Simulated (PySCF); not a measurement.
Spectra and structures to be paired. Method: TDDFT wB97X-D/def2-SVPD, vertical, gas phase, core orbitals frozen in the response in PySCF. Geometries: PBE0-D3(BJ)/def2-SVP; one conformer of each isolated species. Triplets are in the Tamm–Dancoff approximation. Atoms past krypton carry core potentials; spin–orbit coupling is left out.

A. `N1(C=C)N(CCC1)C=C`
B. `[NH](C(C)C)[Sn]([Cl])([Cl])[Cl]`
C. `[SiH3][SiH2]Br`
D. `C#CSCC`
E. `CC=C1CCCC1`

Lowest singlet levels (six at most, fewer where fewer were computed) with oscillator strengths:

1. 4.31 eV (f 0.038); 5.57 eV (f 0.002); 5.76 eV (f 0.032); 5.76 eV (f 0.039); 5.91 eV (f 0.051); 6.01 eV (f 0.028); T1 3.78 eV
2. 6.60 eV (f 0.043); 6.65 eV (f 0.341); 7.41 eV (f 0.004); 7.49 eV (f 0.002); 7.90 eV (f 0.001); 8.25 eV (f 0.069); T1 4.15 eV
3. 4.71 eV (f 0.000); 6.04 eV (f 0.013); 6.37 eV (f 0.004); 6.54 eV (f 0.000); 6.98 eV (f 0.002); 7.07 eV (f 0.015)
4. 6.07 eV (f 0.029); 6.48 eV (f 0.010); 7.18 eV (f 0.018); 7.38 eV (f 0.050); 7.58 eV (f 0.014); 7.72 eV (f 0.145); T1 5.55 eV
5. 5.79 eV (f 0.154); 5.86 eV (f 0.077); 6.16 eV (f 0.144); 6.30 eV (f 0.037); 6.60 eV (f 0.010); 6.67 eV (f 0.199); T1 4.11 eV

**Question.** Match each spectrum to its molecule.

**Answer.** 1 = B, 2 = E, 3 = D, 4 = C, 5 = A.
- A: S1 at 5.79 eV, HOMO→LUMO+1 (58%), HOMO→LUMO (28%); Löwdin shares by element: HOMO nitrogen 42%, carbon 31% or more (atoms not listed hold the other 27%); LUMO carbon 34% or more, hydrogen 9% or more (atoms not listed hold the other 57%); HOMO -7.44 and LUMO 2.27 eV.
- B: S1 at 4.31 eV, HOMO→LUMO (95%); Löwdin shares by element: HOMO nitrogen 56%, carbon 19% or more, chlorine 6% or more (atoms not listed hold the other 19%); LUMO chlorine 58%, tin 26% (atoms not listed hold the other 15%); HOMO -9.59 and LUMO -1.01 eV.
- C: S1 at 6.07 eV, HOMO→LUMO (96%); Löwdin shares by element: HOMO bromine 50%, silicon 37%; LUMO silicon 48%, bromine 31%, hydrogen 6% or more; HOMO -9.83 and LUMO 0.84 eV; point group Cs.
- D: S1 at 4.71 eV, HOMO→LUMO (90%); Löwdin shares by element: HOMO carbon 48% or more, sulfur 46%; LUMO carbon 52% or more, sulfur 33% (atoms not listed hold the other 15%); HOMO -8.33 and LUMO 1.52 eV.
- E: S1 at 6.60 eV, HOMO→LUMO+1 (71%), HOMO→LUMO (11%); Löwdin shares by element: HOMO carbon 77% or more (atoms not listed hold the other 23%); LUMO carbon 62% or more (atoms not listed hold the other 38%); HOMO -8.30 and LUMO 2.29 eV.

Timing: 5 timed runs behind this (TDDFT wB97X-D/def2-SVPD; inputs of 8 to 21 atoms) took 14 s to 3.7 min of wall time each (median 82 s), on one thread of various Arm Neoverse and Intel Xeon processors (where recorded). Some hosts were shared with other jobs, which can slow a run.
